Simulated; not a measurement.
Computed order of ionisation of radium. At each step one electron was removed from each of the four highest sub-shells of the ion before, moves of one valence electron (up to charge 6) and the configuration listed by NIST were tried, and the lowest configuration was kept. Code: a radial shooting solver on a logarithmic mesh with Libxc functionals. Model: scalar-relativistic Kohn-Sham, r2SCAN, spin-polarised, spherical densities, finite nucleus; meta-GGA in the generalised Kohn-Sham scheme; Fermi nuclear charge, rms radius of each element as measured or else 0.836 A^(1/3) + 0.57 fm. Open shells are filled with parallel spins first.

[
 {"species": "Ra", "lowest configuration found": "[Rn] 7s2", "NIST configuration": "same", "margin to the next tried (eV)": "1.432", "IE (eV)": "5.001", "NIST IE (eV)": "5.278", "kind": "exp."},
 {"species": "Ra+", "lowest configuration found": "[Rn] 7s1", "NIST configuration": "same", "margin to the next tried (eV)": "1.759", "IE (eV)": "9.974", "NIST IE (eV)": "10.147", "kind": "exp."},
 {"species": "Ra2+", "lowest configuration found": "[Rn]", "NIST configuration": "same", "margin to the next tried (eV)": "17.161", "IE (eV)": "33.950", "NIST IE (eV)": "31", "kind": "theory"},
 {"species": "Ra3+", "lowest configuration found": "[Hg] 6p5", "NIST configuration": "same", "margin to the next tried (eV)": "19.629", "IE (eV)": "43.821", "NIST IE (eV)": "41", "kind": "theory"},
 {"species": "Ra4+", "lowest configuration found": "[Hg] 6p4", "NIST configuration": "same", "margin to the next tried (eV)": "20.482", "IE (eV)": "53.701", "NIST IE (eV)": "53", "kind": "theory"},
 {"species": "Ra5+", "lowest configuration found": "[Hg] 6p3", "NIST configuration": "same", "margin to the next tried (eV)": "21.511", "IE (eV)": "68.696", "NIST IE (eV)": "64", "kind": "theory"},
 {"species": "Ra6+", "lowest configuration found": "[Hg] 6p2", "NIST configuration": "same", "margin to the next tried (eV)": "17.485", "IE (eV)": "79.968", "NIST IE (eV)": "82", "kind": "theory"},
 {"species": "Ra7+", "lowest configuration found": "[Hg] 6p1", "NIST configuration": "same", "margin to the next tried (eV)": "19.458", "IE (eV)": "91.071", "NIST IE (eV)": "97", "kind": "theory"},
 {"species": "Ra8+", "lowest configuration found": "[Hg]", "NIST configuration": "same", "margin to the next tried (eV)": "22.010", "IE (eV)": "127.07", "NIST IE (eV)": "124", "kind": "theory"},
 {"species": "Ra9+", "lowest configuration found": "[Xe] 4f14 5d10 6s1", "NIST configuration": "same", "margin to the next tried (eV)": "47.573", "IE (eV)": "142.47", "NIST IE (eV)": "140", "kind": "theory"},
 {"species": "Ra10+", "lowest configuration found": "[Xe] 4f14 5d10", "NIST configuration": "same", "margin to the next tried (eV)": "48.957", "IE (eV)": "209.26", "NIST IE (eV)": "205", "kind": "theory"},
 {"species": "Ra11+", "lowest configuration found": "[Xe] 4f14 5d9", "NIST configuration": "same", "margin to the next tried (eV)": "95.736", "IE (eV)": "231.29", "NIST IE (eV)": "227", "kind": "theory"},
 {"species": "Ra12+", "lowest configuration found": "[Xe] 4f14 5d8", "NIST configuration": "same", "margin to the next tried (eV)": "97.067", "IE (eV)": "253.73", "NIST IE (eV)": "250", "kind": "theory"},
 {"species": "Ra13+", "lowest configuration found": "[Xe] 4f14 5d7", "NIST configuration": "same", "margin to the next tried (eV)": "98.426", "IE (eV)": "276.50", "NIST IE (eV)": "274", "kind": "theory"}
]

Reference values: NIST Atomic Spectra Database (exp. = measured, semi-emp. = semi-empirical, theory = theoretical value adopted there). Open shells are spherical and high-spin; term and fine-structure splittings are not resolved. Spin-orbit splitting is averaged out at the scalar-relativistic level.

Beside tabulated values, note that scalar-relativistic runs lack spin-orbit coupling.

Run times: 15 timed runs behind this took 0.18 to 2.5 s of wall time each (median 0.2 s), on one thread (processor not recorded).
